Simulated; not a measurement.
Two members of one family (Series Mo(O)2X2), computed with an electronic-structure code in the gas phase; def2 core potentials for Mo, no spin–orbit coupling. The two geometries come from different levels. Binding counts from free atoms in the multiplicity of their measured ground term, without zero-point energy. Names give formal oxidation states. A dash marks a value that wasn't run or was left out as unsound. The structures are stationary points that may keep the symmetry of their start. Remarks come from the PBE and PBE0 runs and from stability tests at other levels; not every state was tested. HOMO above LUMO (over both spins in singlets and doublets, within one spin in higher multiplets; at PBE or PBE0), or a gap under 0.15 eV within one spin, warns that the state may not be the lowest or that an electron is smeared out.

First: MoO2(CH3)2 (singlet, charge 0, r2SCAN-D4/def2-SVP geometry).

Cartesian coordinates in Å:
```
Mo 0.764 0.190 0.081
O 1.908 0.153 -1.159
O 1.489 0.691 1.520
C 0.010 -1.748 0.351
H 0.802 -2.483 0.563
H -0.511 -2.050 -0.577
H -0.703 -1.741 1.195
C -0.732 1.568 -0.428
H -1.507 1.545 0.360
H -1.173 1.277 -1.398
H -0.347 2.598 -0.510
```

```tsv
level	HOMO (eV)	LUMO (eV)	gap (eV)	vertical IE (eV)	vertical triplet (eV)	binding per atom (eV)
PBE-D4/def2-SVP	-7.22	-3.52	3.71	–	–	4.31
PBE-D4/def2-TZVP	-7.26	-3.58	3.69	10.17	3.53	4.27
PBE0-D4/def2-SVP	-8.66	-2.81	5.85	–	–	4.07
PBE0-D4/def2-TZVP	-8.63	-2.80	5.83	10.55	3.58	4.04
r2SCAN0-D4/def2-TZVP	-8.84	-2.76	6.08	–	–	3.92
```

Metal–donor distances: 2 × O 1.69 Å, 2 × C 2.10 Å. Remarks: gap within one spin near zero at PBE or PBE0 (triplet).

Second: MoO2(CH2SiH3)2 (singlet, charge 0, PBE-D4/def2-SVP geometry).

```xyz
17

Mo   -0.153    0.056   -0.465
O    -1.275    1.268   -0.862
O     0.276   -0.828   -1.850
C    -1.040   -1.250    0.915
Si   -2.578   -2.211    0.350
H    -0.244   -1.978    1.200
H    -1.303   -0.631    1.804
H    -3.660   -1.249   -0.051
H    -2.226   -3.093   -0.813
H    -3.090   -3.074    1.475
C     1.569    0.970    0.306
Si    2.373    2.339   -0.737
H     1.267    1.401    1.290
H     2.310    0.155    0.479
H     2.700    1.815   -2.107
H     1.428    3.501   -0.850
H     3.647    2.809   -0.082
```

Task: Estimate the same table for the second.

Result: 
| level | HOMO (eV) | LUMO (eV) | gap (eV) | vertical IE (eV) | vertical triplet (eV) | binding per atom (eV) |
| --- | --- | --- | --- | --- | --- | --- |
| PBE-D4/def2-SVP | -7.17 | -3.56 | 3.61 | – | – | 3.85 |
| PBE-D4/def2-TZVP | -7.19 | -3.61 | 3.59 | 9.55 | 3.51 | 3.83 |
| PBE0-D4/def2-SVP | -8.52 | -2.86 | 5.66 | – | – | 3.69 |
| PBE0-D4/def2-TZVP | -8.49 | -2.85 | 5.64 | 10.09 | 3.58 | 3.68 |
| r2SCAN0-D4/def2-TZVP | -8.70 | -2.81 | 5.89 | – | – | 3.61 |

Metal–donor distances: 2 × O 1.70 Å, 2 × C 2.10 Å. Remarks: gap within one spin near zero at PBE or PBE0 (triplet).

Wall time of the runs: PBE-D4/def2-SVP single point (2 runs, 11 to 17 atoms), 1.1 to 2.6 s each; PBE0-D4/def2-SVP single point (2 runs, 11 to 17 atoms), 1.4 to 4 s each; PBE-D4/def2-TZVP single point (6 runs, 11 to 17 atoms), 1.9 to 31 s each; r2SCAN0-D4/def2-TZVP single point (2 runs, 11 to 17 atoms), 4.3 to 13 s each; r2SCAN-D4/def2-SVP relaxation (11 atoms), 10 s; PBE0-D4/def2-TZVP single point (6 runs, 11 to 17 atoms), 2.6 s to 2.3 min each; PBE-D4/def2-SVP relaxation (17 atoms), 22 s. They ran on 4 threads of Arm Neoverse V2. Launch command of the longest: `dft run in.yaml --threads 4 --pin off --events-out ev --progress --plain --max-ram 4787MiB`. This isn't a like-for-like benchmark. The hosts were shared with other jobs. The program was a development build.
